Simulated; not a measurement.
Reaction (formal exchange of groups at the Al–Si bond): `[AlH2][SiH]([SiH3])CCl` + `CCF` → `C[CH](F)[AlH2]` + `[SiH3][SiH2]CCl`

Program: an electronic-structure code. Geometries: PBE0-D4/def2-TZVP. ΔE: electronic, gas phase. CBS: MP2 limit from def2 TZ/QZ plus the TZ coupled-cluster correction, frozen cores. DFT in def2-TZVPP. One conformer a species, not always the lowest. Close contacts that the SMILES don't draw, and that count in the energies: Cl···Al 2.56 Å in `[AlH2][SiH]([SiH3])CCl`.

`[AlH2][SiH]([SiH3])CCl`:

```xyz
13

Al   -1.704   -1.006    1.216
Si    0.007    0.566    0.410
Si    0.064    1.506   -1.730
C     1.313   -0.854    0.488
Cl    0.579   -2.107    1.593
H    -2.352   -1.978    0.138
H    -2.318   -0.885    2.675
H     0.476    1.600    1.382
H    -0.963    2.578   -1.839
H    -0.237    0.457   -2.743
H     1.393    2.095   -2.056
H     1.465   -1.369   -0.460
H     2.278   -0.605    0.926
```

`CCF`:

Cartesian coordinates in Å:
```
C -0.063 0.565 0.519
C 0.057 -0.586 -0.441
F 0.147 -0.114 -1.741
H -0.134 0.188 1.543
H -0.957 1.154 0.307
H 0.809 1.217 0.453
H -0.816 -1.244 -0.392
H 0.955 -1.181 -0.247
```

`C[CH](F)[AlH2]`:

Cartesian coordinates in Å:
```
C -0.231 1.140 -0.596
C -0.282 -0.367 -0.451
F -1.633 -0.771 -0.449
Al 0.625 -1.083 1.170
H -0.760 1.465 -1.497
H -0.685 1.648 0.259
H 0.808 1.474 -0.676
H 0.161 -0.814 -1.353
H -0.208 -1.758 2.335
H 2.205 -0.935 1.259
```

`[SiH3][SiH2]CCl`:

Cartesian coordinates in Å:
```
Si 1.804 -0.291 -0.456
Si -0.507 -0.624 -0.249
C -1.283 0.838 0.661
Cl -3.045 0.605 0.830
H 2.431 -1.438 -1.165
H 2.081 0.954 -1.223
H 2.429 -0.162 0.889
H -1.131 -0.738 -1.593
H -0.780 -1.866 0.520
H -0.871 0.949 1.665
H -1.127 1.774 0.122
```

(1) Is it downhill or uphill in electronic energy at CCSD(T)/CBS, and by how much? (Estimate.)

(2) What do these levels give: PBE-D4, PBE0, HF/def2-TZVPP, SCS-MP2/def2-TZVPP, HF/def2-QZVPP, MP2/CBS(def2)? (An estimate is asked.)

Largest T1 diagnostic among the species: 0.012.

## Answers

(1) Computed: Uphill: ΔE = +66.7 kJ/mol.

(2) The calculation gave: PBE-D4 76.6, PBE0 74.2, HF/def2-TZVPP 49.1, SCS-MP2/def2-TZVPP 60.8, HF/def2-QZVPP 47.8, MP2/CBS(def2) 64.6 kJ/mol.

In def2-TZVPP, CCSD(T) changes the Hartree–Fock value by +19.2 kJ/mol (the triples alone add +4.2 kJ/mol) and MP2 changes it by +17.1 kJ/mol. The D4 term adds +6.2 kJ/mol with B3LYP and +3.5 kJ/mol with PBE0; it sums over pairs of atoms, weighted by their polarisabilities, and B3LYP, whose exchange is more repulsive, gets the larger term.

B3LYP here is the variant with VWN-RPA as its local correlation; programs differ in this.

Wall-clock times of runs on species here (8 to 13 atoms): PBE-D4/def2-TZVPP single point (4 runs), 1.6 to 3 s each; PBE0-D4/def2-TZVPP single point (4 runs), 1.6 to 3.9 s each; MP2/def2-QZVPP single point (4 runs), 10 to 24 s each; PBE0-D4/def2-TZVP relaxation (4 runs), 9.5 to 56 s each; CCSD(T)/def2-TZVPP single point (4 runs), 9.5 s to 7.6 min each; PBE0-D4/def2-TZVP vibrational analysis (3 runs), 30 s to 3.1 min each. They ran on 2 to 4 threads of various AMD EPYC and Arm Neoverse processors (where recorded). Some hosts were shared with other jobs. The program was a development build.
